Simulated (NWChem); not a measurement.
```tsv
	SMILES	formula	geometry optimised at
A	C[SiH](C)F	C2H7FSi	PBE0/def2-SVP
B	O=C=[N][In]([F])[F]	CF2InNO	PBE0/def2-SVP
C	[NH2][InH][F]	InNH3F	PBE0/def2-SVP
D	C=C(F)B(F)N	C2H4BF2N	PBE-D3(BJ)/def2-SVP
```

Q: Rank by dipole moment, lowest first, as NWChem gives it at PW91/def2-SVP; def2 core potentials past Kr. Flexible species stand in one conformer each, which need not be the lowest.

A: B (0.20 D), A (1.81 D), C (3.11 D), D (3.48 D)
